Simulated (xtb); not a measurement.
C₃F₃ (SMILES [C]#CC(F)(F)F), doublet, from a rough starting geometry.

The xtb input:
```
$ xtb mol.xyz --gfn 2 --uhf 1 --opt vtight --json

# file mol.xyz
6

C      2.19067597     0.00545333     0.06331417
C      1.08236827     0.00351070     0.05041004
C     -0.44080409    -0.00635268     0.02324549
F     -0.90769183    -0.94271432    -0.81062123
F     -0.99973582    -0.20591432     1.18916522
F     -0.94206037     1.09474126    -0.50193140
```

Problem. Estimate the dipole moment that GFN2-xTB (xtb) returns for this input.

Solution. 1.42 D

Problem. Estimate the total energy at the end of the optimisation that GFN2-xTB returns for this input.

Solution. -20.4192 Eh
